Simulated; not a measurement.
All-electron atom: F I in [He] 2s2 2p5.

Calculated with a radial shooting solver on a logarithmic mesh with Libxc functionals: Dirac Kohn-Sham, PBE, spin-unpolarised, spherical densities, finite nucleus; open shells fill j = l - 1/2 first; Fermi nuclear charge, rms radius 2.8976 fm.

Energy parts (hartree):
part                      energy
total                  -99.74514
kinetic                 99.67869
electron-nucleus      -238.88325
Hartree                 49.67384
exchange-correlation   -10.21442

Orbitals (lengths in bohr, moments of r in powers of bohr; <r^-3> diverges for s and p1/2; r(max) is where P^2 peaks):
| orbital | occ. | eigenvalue (hartree) | <r^-3> | r(max) | small-component weight |
|---|---|---|---|---|---|
| 1s1/2 | 2 | -24.37727 | - | 0.1143 | 9.89e-04 |
| 2s1/2 | 2 | -1.09862 | - | 0.7642 | 1.11e-04 |
| 2p1/2 | 2 | -0.40974 | - | 0.7059 | 8.97e-05 |
| 2p3/2 | 3 | -0.40741 | 7.774 | 0.7073 | 8.94e-05 |

The highest occupied level is 2p3/2 at -11.086 eV. The electron density at the nucleus is 465.4 e/bohr^3. The density falls to 0.001 e/bohr^3 at r = 3.13 bohr. For comparison, the ionisation energy in NIST's Atomic Spectra Database is 17.423 eV (measured). In exact Kohn-Sham theory the highest level is minus the ionisation energy, but local and semilocal functionals leave it too shallow, through self-interaction and a potential that decays too fast; potentials with the right tail come closer. Summed over all electrons, <r^2> = 10.73 bohr^2, which gives a Langevin (diamagnetic) susceptibility term of -8.5 x 10^-6 cm^3/mol.

Beside tabulated values, note that spin-unpolarised runs miss the spin-polarisation part of the exchange energy of open shells.

The calculation behind this took 0.06 s of wall time on one thread (processor not recorded).
